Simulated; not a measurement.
Mt, configuration [Rn] 5f14 6d6.75 7s2 7p0.25 (fractional occupations, a model configuration).

Calculated with a radial shooting solver on a logarithmic mesh with Libxc functionals: scalar-relativistic Kohn-Sham, PW91, spin-polarised, spherical densities, finite nucleus; open shells are filled with parallel spins first (spin-orbit coupling, left out, can overturn this in heavy ions); Fermi nuclear charge, rms radius 6.02 fm (estimated from 0.836 A^(1/3) + 0.57 fm).

Energy parts (Ry):
total: -87184.5450
kinetic: 112762.4474
electron-nucleus: -229989.7627
Hartree: 31343.9079
exchange-correlation: -1301.1377

Orbitals (lengths in bohr, moments of r in powers of bohr; r(max) is where P^2 peaks):
orbital  occ.  eigenvalue (Ry)       <r^4>    r(max)   <1/r>      <r^2>
1s down     1        -13118.20   7.404e-08  0.005670   174.5  0.0001548
1s up       1        -13118.20   7.404e-08  0.005670   174.5  0.0001548
2s up       1        -2634.671   9.187e-06   0.03618   41.22   0.002259
2s down     1        -2634.664   9.187e-06   0.03618   41.22   0.002259
2p up       3        -2018.125  0.00001057   0.03305   30.22   0.002285
2p down     3        -2018.119  0.00001057   0.03305   30.22   0.002285
3s up       1        -700.3591   0.0003256    0.1043   14.79    0.01464
3s down     1        -700.3566   0.0003256    0.1043   14.79    0.01464
3p up       3        -535.1509   0.0004639    0.1119   11.81    0.01721
3p down     3        -535.1483   0.0004639    0.1119   11.81    0.01721
3d up       5        -428.7680   0.0003715   0.09254   10.68    0.01464
3d down     5        -428.7633   0.0003715   0.09254   10.68    0.01464
4s up       1        -196.5443    0.006119    0.2311   6.478    0.06555
4s down     1        -196.5388    0.006119    0.2311   6.478    0.06555
4p up       3        -143.0170    0.009642    0.2564   5.346    0.08171
4p down     3        -143.0120    0.009642    0.2564   5.346    0.08171
4d up       5        -102.5056     0.01174    0.2590   4.793    0.08812
4d down     5        -102.4996     0.01174    0.2590   4.793    0.08812
4f up       7        -64.02404     0.01092    0.2189   4.440    0.08039
4f down     7        -64.01836     0.01091    0.2189   4.440    0.08038
5s up       1        -49.25199     0.09092    0.4625   3.054     0.2560
5s down     1        -49.23857     0.09093    0.4625   3.054     0.2560
5p up       3        -31.59884      0.1633    0.5265   2.522     0.3404
5p down     3        -31.58707      0.1632    0.5265   2.522     0.3404
5d up       5        -17.06913      0.2887    0.5807   2.145     0.4427
5d down     5        -17.05744      0.2879    0.5807   2.145     0.4423
6s up       1         -8.32856       1.759    0.9320   1.356      1.116
6s down     1         -8.27369       1.731    0.9304   1.361      1.108
6p up       3         -3.83572       4.687     1.135   1.037      1.784
5f up       7         -3.75509      0.8755    0.6542   1.678     0.7072
6p down     3         -3.73296       4.603     1.131   1.044      1.766
5f down     7         -3.72938      0.8539    0.6539   1.682     0.7007
7s up       1         -0.68425       96.21     2.247  0.4824      7.828
7s down     1         -0.58159       113.0     2.279  0.4676      8.373
6d up       5         -0.54796       36.77     1.533  0.6654      4.449
6d down  1.75         -0.41931       43.98     1.528  0.6571      4.717
7p up    0.25         -0.12085        1337     3.476  0.2723      26.32

The highest occupied level is 7p up at -1.644 eV. Spin moment in Bohr magnetons: 3.5. Summed over all electrons, <r^2> = 85.92 bohr^2, which gives a Langevin (diamagnetic) susceptibility term of -68 x 10^-6 cm^3/mol. The density falls to 0.001 e/bohr^3 at r = 4.59 bohr. The spin density at the nucleus is -4.4 e/bohr^3 (1s -0.4, 2s -6.7, 3s 2.5, 4s 4.2, 5s 0.2, 6s -101.6, 7s 97.3).

The calculation behind this took 0.32 s (wall time) on one thread (processor not recorded).
